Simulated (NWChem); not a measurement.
|  | SMILES | formula | geometry optimised at |
|---|---|---|---|
| A | C(#C[SiH2]O)C | C3H6OSi | B3LYP/6-31G* (spherical d) |
| B | [SiH3][SnH] | SnSiH4, singlet | PBE0/def2-SVP |
| C | [Cl][ZrH2][Cl] | ZrH2Cl2 | PBE0/def2-SVP |
| D | C=C=CC(F)F | C4H4F2 | PBE0/def2-SVP |

Task: Rank by dipole moment, lowest first, as NWChem gives it at PBE/def2-TZVP; def2 core potentials past Kr. Flexible species stand in one conformer each, which need not be the lowest.

Result: C (0.12 D), B (1.18 D), D (2.32 D), A (2.73 D)
